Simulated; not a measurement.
Th XXVIII, 63 electrons, occupied as [Kr] 4d10 4f14 5s2 5p1. Calculated with a radial shooting solver on a logarithmic mesh with Libxc functionals: scalar-relativistic Kohn-Sham, BLYP, spin-polarised, spherical densities, finite nucleus; open shells are filled with parallel spins first (spin-orbit coupling, left out, can overturn this in heavy ions); Fermi nuclear charge, rms radius 5.7848 fm.

Unscreened Slater integrals over Kohn-Sham orbitals (cm^-1). They are taken over the spin-up orbitals. Empty in this configuration: 5d.

integral    value
F0(5p,5p)  281850
F2(5p,5p)  152080
F0(5p,5s)  292470
G1(5p,5s)  196050
F0(5p,4f)  343040
F2(5p,4f)  114670
G2(5p,4f)   35950
G4(5p,4f)   33567
F0(5p,4d)  342080
F2(5p,4d)  116740
G1(5p,4d)   33187
G3(5p,4d)   33929
F0(5p,5d)  270390
F2(5p,5d)  143300
G1(5p,5d)  180520
G3(5p,5d)  115360
F0(5s,5s)  305130
F0(5s,4f)  365160
G3(5s,4f)   43563
F0(5s,4d)  364050
G2(5s,4d)   43358
F0(5s,5d)  279270
G2(5s,5d)  132940
F0(4f,4f)  557120
F2(4f,4f)  288980
F4(4f,4f)  186990
F6(4f,4f)  136290
F0(4f,4d)  544950
F2(4f,4d)  271950
F4(4f,4d)  176530
G1(4f,4d)  296920
G3(4f,4d)  198130
G5(4f,4d)  143550
F0(4f,5d)  323360
F2(4f,5d)  100690
F4(4f,5d)   51853
G1(4f,5d)   29840
G3(4f,5d)   32073
G5(4f,5d)   27133
F0(4d,4d)  540910
F2(4d,4d)  276160
F4(4d,4d)  186620
F0(4d,5d)  322480
F2(4d,5d)  102280
F4(4d,5d)   52250
G0(4d,5d)   25407
G2(4d,5d)   31915
G4(4d,5d)   27423
F0(5d,5d)  260690
F2(5d,5d)  138300
F4(5d,5d)   95954

Derived for the open shells (J is the average intra-shell exchange parameter used in DFT+U). 5p: J = F2/5 = 30420 cm^-1.

Timing: the calculation behind this needed 0.27 s on one thread (processor not recorded).
